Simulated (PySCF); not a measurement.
# Dipole moment and polarisability of `CC(=O)[SiH2]Br`

Species: C₂H₅BrOSi.
Structure used (PBE0-D3(BJ)/def2-SVP), in Å, numbered top down from 1:
```
atom  x, y, z in Å
C1    -1.4843   -0.2153    0.1300
C2    -0.1959   -0.3913   -0.6121
O3    -0.0996   -0.9762   -1.6675
Si4    1.4891    0.3054    0.0313
Br5    1.2439    1.4208    1.9521
H6    -2.3001   -0.7307   -0.3947
H7    -1.7102    0.8597    0.2250
H8    -1.3810   -0.5964    1.1594
H9     2.0331    1.2339   -0.9961
H10    2.4148   -0.8395    0.2475
```

Level: CAM-B3LYP/def2-SVPD (PySCF), static field, nuclei fixed, core orbitals frozen in the response. The polarisability tensor in these axes (au):

```
x   76.98  4.45  1.97
y    4.45 68.72 13.41
z    1.97 13.41 81.81
```

Task: What are the eigenvalues, a third of the trace, and Δα (Δα² = ½Σ(αi − αj)² over the three pairs)?

Result: Principal values 59.89, 76.28 and 91.33 au; mean 75.83 au = 11.24 Å³ = 12.50 × 10⁻⁴⁰ C²·m²/J; Δα = 27.24 au (36 % of the mean).

Task: What is the dipole moment, and where does it point?

Result: (-0.68, 0.47, 1.11) D, 1.38 D in size, pointing from the negative to the positive side. Measured along this direction, the outermost atoms are O3 at the negative end and Br5, H8 and H7 at the positive end.

Task: Give the principal axes and the span of the nuclei along them.

Result: Largest value along (0.27, 0.53, 0.80), where the nuclei span 4.54 Å; middle along (0.95, -0.01, -0.32), 4.28 Å; least along (-0.16, 0.85, -0.50), 2.45 Å. The response follows the extents in order.

Task: Give the eigenvalues of the traceless quadrupole moment Θ = ½Σq(3rr − r²1), origin at the centre of nuclear charge.

Result: -13.86, 4.64, 9.22 D·Å. The values depend on the origin, since the dipole doesn't vanish. The electronic extent ⟨r²⟩ about the same centre is 1064 bohr², a root-mean-square distance of 2.01 Å for the 74 electrons.

Task: Estimate the molar refractivity from the static electronic polarisability.

Result: Lorentz–Lorenz: R = (4π/3)N_A α = 2.5225 cm³/(mol·Å³) × 11.24 Å³ = 28.3 cm³/mol, in the limit of long wavelengths.

Task: Find the Langevin capture rate constant for O2+ (31.990 u) meeting this molecule (151.929 u), k = 2.342 × 10⁻⁹ cm³/s × √(α in Å³ / reduced mass in u).

Result: The reduced mass is 26.43 u, so k = 1.53 × 10⁻⁹ cm³/s. The formula leaves out the permanent dipole, which adds to the capture rate.

Isolated species at its PBE0-D3(BJ)/def2-SVP geometry (one conformer only). The calculation is non-relativistic, for bromine too.

The TDDFT CAM-B3LYP/def2-SVPD run behind this (10 atoms in its input) needed 3.7 min (wall time) on one thread of Intel Xeon at 2.5 GHz, with a peak memory of 0.8 GiB. The host was shared with other jobs.
